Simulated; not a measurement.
The multiplicity was assumed; other spin states weren't computed.

Species: Ge2O4 started as a ring (charge 0, multiplicity 1), formula Ge$_{2}$O$_{4}$.

How many basis functions does frozen-core CCSD(T)/def2-TZVPP // B3LYP-D3(BJ)/def2-SVP run with an electronic-structure code use, how many core orbitals are frozen, and how many electrons are correlated?

220 basis functions and 22 frozen orbitals, which leaves 52 correlated electrons (filled d shells below the valence shell are correlated). Core time is of the order of minutes.
